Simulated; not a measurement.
An input meant for TTF (C6H4S4) (charge 0, triplet).

```yaml
crystal:
  periodic: [true, true, true]
  atoms:
    - {symbol: C, position_ang: [-3.173858, 0.525078, 0.420068]}
    - {symbol: C, position_ang: [-3.127511, -0.808512, 0.301446]}
    - {symbol: S, position_ang: [-1.569900, -1.552880, 0.048004]}
    - {symbol: C, position_ang: [-0.671076, -0.029852, 0.071948]}
    - {symbol: C, position_ang: [0.670065, 0.030381, -0.080510]}
    - {symbol: S, position_ang: [1.671872, -1.407281, -0.320481]}
    - {symbol: C, position_ang: [3.174361, -0.525334, -0.416372]}
    - {symbol: C, position_ang: [3.127873, 0.808252, -0.297789]}
    - {symbol: S, position_ang: [1.568670, 1.553555, -0.057245]}
    - {symbol: S, position_ang: [-1.672798, 1.407957, 0.311410]}
    - {symbol: H, position_ang: [-4.086781, 1.100514, 0.579691]}
    - {symbol: H, position_ang: [-3.997633, -1.464570, 0.351536]}
    - {symbol: H, position_ang: [4.088067, -1.101175, -0.569932]}
    - {symbol: H, position_ang: [3.998659, 1.463868, -0.341762]}
basis:
  gaussian: {orbitals: def2-TZVP}
magnetization: {spin_polarized: true, initial_magnetization: 2}
hamiltonian: {xc: {name: HF}, pseudopotentials: {relativity: none}}
scf: {lower_state_search: off}
output: {forces: true}
```

```sh
$ dft run in.yaml --threads 4 --pin off --events-out ev --progress --plain --max-ram 8704MiB
```

Output, abridged:

```
Error: YAML parse error: error: line 2 column 3: crystal: missing field `lattice` (a structure is typed as `lattice` and `atoms`, a molecule's as `atoms` in Å alone, or read from a run's directory, `checkpoint`)
 --> <input>:2:3
1 | crystal:
2 |   periodic: [true, true, true]
3 |   atoms:
4 |     - {symbol: C, position_ang: [-3.173858, 0.525078, 0.420068]}
```

**Question.** Something in this input is off. What?

**Answer.** The species is marked periodic without a cell. The program refused the input.

Cost: the run behind this (14 atoms in its input) lasted 0.05 s of wall time on 4 threads of Arm Neoverse V2. The host was shared with other jobs. The program was a development build.
